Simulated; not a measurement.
Values are calculated unless marked as measured or tabulated.
Sc+, 20 electrons, occupied as [Ar] 3d1 4f1 (not the ground configuration).

Level of theory: non-relativistic Kohn-Sham, PBE, spin-polarised, spherical densities, point nucleus; open shells are filled with parallel spins first (a radial shooting solver on a logarithmic mesh with Libxc functionals).

Energy parts (eV):
total: -20675.400
kinetic: 20656.355
electron-nucleus: -48721.919
Hartree: 8435.287
exchange-correlation: -1045.123

Orbitals (lengths in bohr, moments of r in powers of bohr; <r^-3> diverges for s and p1/2; r(max) is where P^2 peaks; r(90%) holds 90 % of the orbital's charge):
orbital  occ.  eigenvalue (eV)   r(max)    <r^-3>  r(90%)      <r^4>
1s down     1        -4382.935  0.04836         -   0.131  0.0001355
1s up       1        -4382.925  0.04836         -   0.131  0.0001355
2s up       1        -481.5431   0.2859         -   0.538    0.03544
2s down     1        -481.2947   0.2858         -   0.538    0.03536
2p up       3        -399.7107   0.2332     218.4   0.508    0.02861
2p down     3        -399.5212   0.2332     218.6   0.508    0.02853
3s up       1         -66.6380   0.9329         -    1.62      2.923
3s down     1         -65.7271   0.9325         -    1.62      2.920
3p up       3         -45.7846   0.9704     24.21    1.79      4.417
3p down     3         -44.8681   0.9696     24.24    1.79      4.421
3d up       1         -14.9192    1.075     1.636    2.66      22.48
3d down     0         -14.0146    1.073     1.634    2.68      23.13
4s up       0         -12.7012    2.765         -    4.63      196.7
4p up       0          -8.8184    3.263     2.416    5.76      458.9
4d up       0          -4.5060    5.803    0.1283    9.29       3101
4f up       1          -2.6105    7.937  0.003481    12.2       9407

The highest occupied level is 4f up at -2.611 eV. The configuration is held as typed, so some empty levels lie below it. Summed over all electrons, <r^2> = 97.35 bohr^2, which gives a Langevin (diamagnetic) susceptibility term of -77.1 x 10^-6 cm^3/mol.

Timing: the run behind this took 0.21 s of wall time on one thread (processor not recorded).
